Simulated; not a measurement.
Values are calculated unless marked as measured or tabulated.
Species: No16+. Configuration: [Hg] 5f6 (the NIST ground configuration).

Level of theory: Dirac Kohn-Sham, BLYP, spin-unpolarised, spherical densities, finite nucleus; open shells fill j = l - 1/2 first; Fermi nuclear charge, rms radius 5.9 fm (estimated from 0.836 A^(1/3) + 0.57 fm) (a radial shooting solver on a logarithmic mesh with Libxc functionals).

Energy parts (eV):
total: -998174.53
kinetic: 1304414.47
electron-nucleus: -2625025.77
Hartree: 337989.63
exchange-correlation: -15552.86

Orbitals (lengths in bohr, moments of r in powers of bohr; r(90%) holds 90 % of the orbital's charge):
orbital  occ.  eigenvalue (eV)  r(90%)
1s1/2       2        -149809.4  0.0218
2s1/2       2        -29408.26  0.0764
2p1/2       2        -28523.47  0.0654
2p3/2       4        -22036.03  0.0810
3s1/2       2        -7899.745   0.186
3p1/2       2        -7482.644   0.178
3p3/2       4        -5947.890   0.207
3d3/2       4        -5291.942   0.184
3d5/2       6        -5001.819   0.191
4s1/2       2        -2362.566   0.387
4p1/2       2        -2166.215   0.386
4p3/2       4        -1744.940   0.441
4d3/2       4        -1435.605   0.441
4d5/2       6        -1361.622   0.457
4f5/2       6        -954.4285   0.446
4f7/2       8        -933.5717   0.453
5s1/2       2        -789.1179   0.762
5p1/2       2        -706.0126   0.786
5p3/2       4        -591.4880   0.892
5d3/2       4        -467.8837   0.967
5d5/2       6        -450.0891   0.998
5f5/2       6        -305.1461    1.18
5f7/2       0        -301.4122    1.20
6s1/2       2        -341.2311    1.44
6p1/2       0        -309.1747    1.52
6p3/2       0        -276.3952    1.69
7s1/2       0        -195.3828    2.40

The highest occupied level is 5f5/2 at -305.15 eV. The configuration is held as typed, so some empty levels lie below it. Summed over all electrons, <r^2> = 18.86 bohr^2, which gives a Langevin (diamagnetic) susceptibility term of -14.9 x 10^-6 cm^3/mol. The electron density at the nucleus is 1.45e+07 e/bohr^3.

Cost: the run behind this took 0.19 s of wall time on one thread (processor not recorded).
